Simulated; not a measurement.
`F[Si@H]1[GaH][C@@H]1[SiH3]` + `CSBO` → `CSBO[SiH3]` + `F[SiH]1[CH2][GaH]1`  (ligand exchange at the Si–C bond)

Computed with an electronic-structure code on PBE0-D4/def2-TZVP structures; ΔE is electronic, products minus reactants. CCSD(T)/CBS is the MP2 limit (def2-TZVPP, def2-QZVPP) plus CCSD(T) − MP2 in def2-TZVPP, frozen cores. DFT in def2-TZVPP. For Ga outer-core shells are correlated without core-valence functions, which leaves a few kJ/mol of doubt a bond. Scalar relativity is left out up to krypton. Each species was taken in one conformer, which may not be the lowest.

```tsv
level	ΔE (eV)
PBE-D4	-0.51
revPBE-D4	-0.51
B97M-V	-0.64
PBE	-0.53
MP2/def2-TZVPP	-0.61
CCSD/def2-TZVPP	-0.65
CCSD(T)/def2-TZVPP	-0.62
SCS-MP2/def2-QZVPP	-0.66
```

(1) What does CCSD(T)/CBS give? (An estimate is asked.)

Largest T1 diagnostic among the species: 0.014.

## Answers

(1) Computed: -0.62 eV. The listed levels differ from it by 0.11, 0.11, -0.02, 0.09, 0.01, -0.03, 0.00, -0.04 eV.

From BLYP to BHLYP (50 % exact exchange), in def2-TZVPP and without D4, ΔE moves by −0.06 eV. At CCSD(T), def2-SVP lies +0.11 eV from the extrapolated value and def2-TZVPP +0.00 eV. Leaving LDA and LC-ωPBE aside and taking each functional with its dispersion term where it has one, the values, not all of them listed here, spread over 0.19 eV, from BHLYP-D4 to revPBE-D4.

CCSD(T)/CBS has its own doubt, a few kJ/mol and more with outer-core shells, so smaller differences from it don't rank the levels.

Wall-clock times of runs on species here (8 to 12 atoms): PBE-D4/def2-TZVPP single point (4 runs), 2.3 to 3.7 s each; PBE0-D4/def2-TZVPP single point (4 runs), 2.4 to 5.5 s each; MP2/def2-QZVPP single point (4 runs), 16 to 30 s each; PBE0-D4/def2-TZVP vibrational analysis (4 runs), 1.7 to 4.4 min each. They ran on 2 to 4 threads of various AMD EPYC and Arm Neoverse processors (where recorded). Some hosts were shared with other jobs. The program was a development build.
